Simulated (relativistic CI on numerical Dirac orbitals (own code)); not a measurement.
**Calculated levels, Rg⁶²⁺**

These numbers are calculated, not measured: Dirac-Coulomb-Breit CI, separate exchange-only KLI orbitals for each configuration, QED by a radiative potential, unscaled Slater integrals (own radial code, finite nucleus).

CI space (outside the closed core [Ar] 3d10): 4s2 4p6 4d10 4f3, 4s2 4p6 4d9 4f4, 4s2 4p6 4d10 4f2 5s, 4s2 4p5 4d10 4f4, 4s2 4p6 4d10 4f2 5p, 4s2 4p6 4d10 4f 5s2, 4s 4p6 4d10 4f4, 4s2 4p6 4d9 4f3 5s, 4s2 4p6 4d10 4f 5s 5p, 4s2 4p6 4d10 4f2 5d, 4s2 4p6 4d9 4f2 5s2, 4s2 4p6 4d10 4f2 6s, 4s 4p6 4d10 4f2 5s2. Levels of other configurations are missing.

| No. | Configuration | Term | J | E (eV) | % | Lifetime (s) |
| --- | --- | --- | --- | --- | --- | --- |
| 41 | 4s2 4p6 4d10 4f3 | 2F° | 7/2 | 156.833 | 61 | 5.10e-07 |
| 42 | 4d9 4f4(3H) | 4H | 9/2 | 397.644 | 21 | 1.06e-10 |
| 43 | 4d9 4f4(3H) | 4H | 7/2 | 400.817 | 21 | 1.29e-10 |
| 44 | 4d9 4f4(3H) | 4I | 11/2 | 403.380 | 20 | 2.26e-10 |
| 45 | 4d9 4f4(3H) | 4G | 5/2 | 404.560 | 24 | 1.29e-10 |
| 46 | 4d9 4f4(3H) | 4F | 3/2 | 406.156 | 30 | 5.82e-10 |
| 47 | 4d9 4f4(3F) | 4P | 1/2 | 407.272 | 37 | 1.03e-10 |
| 48 | 4d9 4f4(3H) | 2K | 13/2 | 409.052 | 22 | 3.09e-09 |
| 49 | 4d9 4f4(3H) | 4F | 3/2 | 409.465 | 22 | 1.27e-10 |
| 50 | 4d9 4f4(3F) | 4F | 5/2 | 410.563 | 17 | 1.31e-10 |
| 51 | 4d9 4f4(1D) | 2G | 9/2 | 413.442 | 18 | 2.52e-09 |
| 52 | 4d9 4f4(1D) | 2F | 7/2 | 418.108 | 17 | 3.79e-10 |
| 53 | 4d9 4f4(3P) | 4D | 5/2 | 433.739 | 18 | 7.82e-10 |
| 54 | 4d9 4f4(5I) | 6I | 11/2 | 434.299 | 26 | 1.10e-10 |
| 55 | 4d9 4f4(3F) | 4F | 9/2 | 438.051 | 20 | 8.48e-11 |
| 56 | 4d9 4f4(5I) | 6K | 13/2 | 438.275 | 25 | 1.53e-10 |
| 57 | 4d9 4f4(5I) | 4I | 9/2 | 439.619 | 29 | 8.31e-11 |
| 58 | 4d9 4f4(5F) | 6P | 3/2 | 440.654 | 28 | 1.35e-10 |
| 59 | 4d9 4f4(3F) | 4F | 7/2 | 440.942 | 21 | 7.66e-11 |
| 60 | 4d9 4f4(5G) | 6F | 5/2 | 441.253 | 23 | 1.15e-10 |
| 61 | 4d9 4f4(3H) | 4K | 15/2 | 441.860 | 23 | 2.60e-10 |
| 62 | 4d9 4f4(5I) | 4H | 7/2 | 442.570 | 25 | 4.91e-11 |
| 63 | 4d9 4f4(5I) | 4G | 5/2 | 442.982 | 26 | 7.23e-11 |
| 64 | 4d9 4f4(5I) | 4K | 11/2 | 443.767 | 36 | 2.07e-10 |
| 65 | 4s2 4p6 4d9 4f4 | 2I | 13/2 | 443.872 | 21 | 8.35e-11 |
| 66 | 4d9 4f4(3K) | 4H | 7/2 | 444.735 | 30 | 5.26e-11 |
| 67 | 4d9 4f4(3K) | 4L | 17/2 | 444.779 | 25 | 1.06e-10 |
| 68 | 4d9 4f4(3K) | 4M | 19/2 | 444.903 | 24 | 1.71e-08 |
| 69 | 4d9 4f4(1L) | 2N | 21/2 | 445.156 | 32 |  |
| 70 | 4d9 4f4(5I) | 4L | 15/2 | 446.529 | 26 | 1.35e-10 |
| 71 | 4d9 4f4(5I) | 6G | 5/2 | 446.660 | 38 | 8.70e-11 |
| 72 | 4d9 4f4(3M) | 4L | 13/2 | 446.878 | 26 | 1.68e-10 |
| 73 | 4d9 4f4(3F) | 4G | 11/2 | 446.946 | 17 | 1.04e-10 |
| 74 | 4d9 4f4(3G) | 2H | 9/2 | 447.015 | 27 | 1.31e-10 |
| 75 | 4d9 4f4(3F) | 4D | 1/2 | 447.227 | 30 | 4.56e-11 |
| 76 | 4s2 4p6 4d9 4f4 | 2D | 3/2 | 447.231 | 20 | 6.96e-11 |
| 77 | 4d9 4f4(3P) | 4D | 7/2 | 447.539 | 23 | 7.15e-11 |
| 78 | 4s2 4p6 4d9 4f4 | 2K | 15/2 | 447.763 | 19 | 1.41e-10 |
| 79 | 4d9 4f4(3F) | 4F | 7/2 | 448.216 | 20 | 9.31e-11 |
| 80 | 4d9 4f4(3F) | 4D | 5/2 | 448.304 | 22 | 7.52e-11 |
| 81 | 4d9 4f4(3F) | 4H | 11/2 | 448.601 | 20 | 1.11e-10 |
| 82 | 4d9 4f4(5I) | 4L | 13/2 | 449.395 | 20 | 4.29e-10 |
| 83 | 4d9 4f4(1G) | 2D | 3/2 | 449.409 | 22 | 4.81e-11 |
| 84 | 4d9 4f4(3K) | 4H | 11/2 | 450.237 | 19 | 2.64e-10 |
| 85 | 4d9 4f4(3K) | 4H | 9/2 | 450.497 | 22 | 1.47e-10 |
| 86 | 4d9 4f4(3G) | 4D | 1/2 | 450.654 | 44 | 1.70e-10 |
| 87 | 4s2 4p6 4d9 4f4 | 2F | 5/2 | 450.706 | 19 | 1.27e-10 |
| 88 | 4d9 4f4(1L) | 2L | 17/2 | 451.365 | 28 | 1.33e-10 |
| 89 | 4d9 4f4(3P) | 4F | 9/2 | 451.459 | 34 | 1.08e-10 |
| 90 | 4d9 4f4(5F) | 4G | 7/2 | 452.837 | 22 | 1.16e-10 |
| 91 | 4d9 4f4(5G) | 6D | 3/2 | 453.159 | 30 | 5.82e-11 |
| 92 | 4d9 4f4(5I) | 4L | 13/2 | 453.420 | 25 | 1.55e-10 |
| 93 | 4d9 4f4(3F) | 4G | 11/2 | 453.754 | 28 | 1.11e-10 |
| 94 | 4d9 4f4(3K) | 2M | 17/2 | 453.976 | 37 | 7.22e-09 |
| 95 | 4d9 4f4(5G) | 6D | 1/2 | 454.200 | 38 | 1.16e-10 |
| 96 | 4s2 4p6 4d9 4f4 | 2D | 3/2 | 454.282 | 19 | 1.68e-10 |
| 97 | 4d9 4f4(5F) | 4G | 5/2 | 454.548 | 21 | 1.90e-10 |
| 98 | 4d9 4f4(1H) | 2K | 15/2 | 454.628 | 26 | 4.37e-10 |
| 99 | 4d9 4f4(3F) | 4H | 13/2 | 454.793 | 34 | 1.75e-10 |
| 100 | 4d9 4f4(3F) | 2G | 7/2 | 456.020 | 20 | 1.75e-10 |
| 101 | 4d9 4f4(1H) | 2G | 9/2 | 456.147 | 27 | 8.90e-11 |
| 102 | 4d9 4f4(1L) | 2M | 19/2 | 456.301 | 31 | 1.01e-08 |
| 103 | 4d9 4f4(3G) | 4I | 11/2 | 456.341 | 28 | 1.23e-09 |
| 104 | 4d9 4f4(3F) | 2F | 5/2 | 456.365 | 19 | 7.32e-11 |
| 105 | 4d9 4f4(3F) | 4G | 9/2 | 456.870 | 19 | 3.72e-10 |
| 106 | 4d9 4f4(5G) | 4I | 9/2 | 457.221 | 23 | 1.54e-10 |
| 107 | 4d9 4f4(3K) | 2L | 15/2 | 457.438 | 37 | 6.40e-10 |
| 108 | 4d9 4f4(3G) | 4F | 3/2 | 458.345 | 27 | 4.80e-11 |
| 109 | 4d9 4f4(5G) | 4H | 7/2 | 458.624 | 20 | 1.63e-10 |
| 110 | 4d9 4f4(1G) | 2I | 13/2 | 458.890 | 22 | 1.00e-09 |

Energies count from the lowest computed level; ° marks odd parity; lifetimes are radiative, by E1, M1, E2, M2 decay to levels of this space only. Percentages are summed over parent terms; the parents shown are those of the largest component, closed shells are left out there.

The mean weight of the leading LS term, summed over parents, in these 70 levels is 26 %, and that of the leading jj configuration (from the same eigenvectors) 96 %, so jj coupling describes them better and the LS labels are nominal.

At this charge energies of transitions that change n are usually good to better than 1 %, and those within a shell (Δn = 0) to a few per cent.

LS names give the leading component of a level, which can be under half, so a name can repeat, a term be missing and a line seem to break the LS rules.

The calculation behind this needed 3.2 s (wall time) on one thread (processor not recorded).
